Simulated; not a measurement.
`[CH3][GeH]([SH])[Cl]` + NH₃ → `[CH3][GeH]([NH2])[Cl]` + H₂S at 700 K and 1 bar (ligand exchange at a Ge–S bond).

Isolated molecules relaxed with PBE0-D4/def2-TZVP; ΔE leaves out vibrations. CCSD(T)/CBS is the MP2 limit (def2-TZVPP, def2-QZVPP) plus CCSD(T) − MP2 in def2-TZVPP, frozen cores. This one scheme is used for every species. For Ge outer-core shells are correlated without core-valence functions, which leaves a few kJ/mol of doubt a bond. Scalar relativity is left out up to krypton. Each species was taken in one conformer, which may not be the lowest.

| species | CCSD(T)/CBS energy (Eh) | H − E (kJ/mol) | S (J/(mol·K)) |
| --- | --- | --- | --- |
| `[CH3][GeH]([SH])[Cl]` | -2974.80654 | 220.3 | 467.7 |
| NH₃ | -56.50880 | 116.9 | 226.5 |
| `[CH3][GeH]([NH2])[Cl]` | -2632.32972 | 265.3 | 459.8 |
| H₂S | -398.97279 | 64.8 | 236.9 |

H − E and S are ideal-gas, rigid-rotor, harmonic terms from PBE0-D4/def2-TZVP, for one conformer and one mirror image of each species. 1 Eh = 2625.50 kJ/mol, R = 8.31446 J/(mol·K).

By hand: ΔE, ΔH, ΔS and ΔG.

ΔE = (-2632.32972) + (-398.97279) − (-2974.80654) − (-56.50880) = 0.01283 Eh = 33.7 kJ/mol. Δ(H − E) = 265.3 + 64.8 − 220.3 − 116.9 = -7.1, so ΔH = 26.6 kJ/mol. ΔS = 459.8 + 236.9 − 467.7 − 226.5 = 2.5 J/(mol·K). ΔG = 26.6 − 700 × (2.5)/1000 = 24.9 kJ/mol.

By hand: the equilibrium constant, and the temperature at which ΔG would vanish if ΔH and ΔS stayed fixed.

log₁₀ K = −ΔG/(RT ln 10) = -1.9. ΔG = 0 at ΔH/ΔS = 10640 K, far beyond where these terms or the molecules hold.

The number of gas molecules stays the same, so ΔS is small and ΔH decides. A doubt of 5 kJ/mol in ΔE shifts log₁₀ K by 0.4 here. Other conformers and mirror images would add mixing entropy, several J/(mol·K) or more a flexible species. These are equilibria of isolated gas molecules and say nothing of rates. Largest T1 diagnostic: 0.010 (customary marks: 0.02 for closed shells, 0.045 for open ones).

Wall-clock times of runs on species here (3 to 10 atoms): PBE0-D4/def2-TZVPP single point (4 runs), 0.25 to 4.9 s each on 2 to 4 threads; PBE0-D4/def2-TZVP relaxation (4 runs), 0.6 s to 1.7 min each on 2 to 4 threads, plus one NVIDIA H100 GPU for one of the runs; CCSD(T)/def2-QZVPP single point (2 runs), 8 to 10 s each on 2 threads; PBE0-D4/def2-TZVP vibrational analysis (4 runs), 2.9 s to 2.4 min each on 2 to 4 threads, plus one NVIDIA H100 GPU for one of the runs. They ran on AMD EPYC 7R13 or Arm Neoverse V1 (where recorded). Some hosts and some GPUs were shared, so the times are rough. The program was a development build.
